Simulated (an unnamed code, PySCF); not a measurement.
Ga2(mu-F)2(F)4 (F6Ga2), SMILES [F][Ga]([F])[F].[F][Ga]([F])[F] (of the two monomers; the molecule is their bridged dimer), neutral, multiplicity 1.

Geometry: B3LYP-D3(BJ)/def2-SVP. The isomer is the one that the SMILES or the coordinates give; other isomers of the formula were not compared.

Vertical ionisation energy (IE) and electron affinity (EA) in eV. Rows of orbital energies are one-electron estimates. Where ΔSCF, EOM or ADC give a negative EA the extra electron is unbound and the value depends on the basis.

| level | IE | EA |
|---|---|---|
| −ε(HOMO), −ε(LUMO), CAM-B3LYP/def2-TZVP (PySCF) | 13.50 | 1.71 |
| −ε(HOMO), −ε(LUMO), PBE/def2-TZVP (PySCF) | 9.78 | 3.64 |
| ΔSCF, PBE0/def2-SVPD (unnamed code), final states of multiplicity 2 and 2 | 14.05 | 1.12 |
| ΔSCF, PBE/def2-SVPD (unnamed code), final states of multiplicity 2 and 2 | 12.87 | 1.41 |

Task: What vertical singlet–triplet gap does ΔSCF give with PBE0/def2-SVPD (unnamed code) and with PBE/def2-SVPD (unnamed code)? (Estimate from the structure and the level; the computed values follow.)

Result: 7.63 and 6.34 eV (triplet above singlet where positive).
